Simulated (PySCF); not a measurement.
**Electron correlation in Np⁶⁷⁺ (neptunium, charge +67)**

Starting occupation: [Ar] 3d8, 3d3/2 with m_j = -3/2, -1/2, +1/2, +3/2, 3d5/2 with m_j = -1/2, +1/2, +3/2, +5/2. Calculation: PySCF 2.14, in an even-tempered Gaussian basis (15 s from 23 bohr⁻², ratio 2.8; 13 p from 30 bohr⁻², ratio 2.8; 8 d from 30 bohr⁻², ratio 2.8; 3 f from 110 bohr⁻², ratio 3); X2C-1e with screened-nucleus spin-orbit coupling, Gaussian nucleus. Frozen: [Ne]; 16 electrons correlated; the 72 highest virtual spinors left out.

MP2 pair energies summed by pair of shells (mhartree):

```json
{"pair": "3d3/2-3d5/2", "energy": "-121.92", "share (%)": "21.3"}
{"pair": "3d5/2-3p3/2", "energy": "-83.79", "share (%)": "14.7"}
{"pair": "3d3/2-3p3/2", "energy": "-71.30", "share (%)": "12.5"}
{"pair": "3d3/2-3d3/2", "energy": "-56.68", "share (%)": "9.9"}
{"pair": "3d5/2-3d5/2", "energy": "-48.43", "share (%)": "8.5"}
{"pair": "3p3/2-3p3/2", "energy": "-29.13", "share (%)": "5.1"}
{"pair": "3p1/2-3p3/2", "energy": "-28.74", "share (%)": "5.0"}
{"pair": "3d5/2-3p1/2", "energy": "-23.29", "share (%)": "4.1"}
{"pair": "3d3/2-3p1/2", "energy": "-23.18", "share (%)": "4.1"}
{"pair": "3p3/2-3s1/2", "energy": "-21.31", "share (%)": "3.7"}
{"pair": "3d3/2-3s1/2", "energy": "-20.74", "share (%)": "3.6"}
{"pair": "3d5/2-3s1/2", "energy": "-20.12", "share (%)": "3.5"}
{"pair": "3p1/2-3s1/2", "energy": "-10.97", "share (%)": "1.9"}
{"pair": "3p1/2-3p1/2", "energy": "-6.90", "share (%)": "1.2"}
{"pair": "3s1/2-3s1/2", "energy": "-5.00", "share (%)": "0.9"}
```

Total MP2 correlation energy: -571.50 mhartree.

At this charge the one-electron X2C treatment keeps the bare 1/r₁₂, with no two-electron picture change or Breit term. The effect here is smaller than on the frozen 1s shell.

Time and hardware: the PySCF run behind this took 2.5 s on one thread of Arm Neoverse N1. The host was shared with other jobs. Work shared with other runs, such as the integrals, isn't counted.
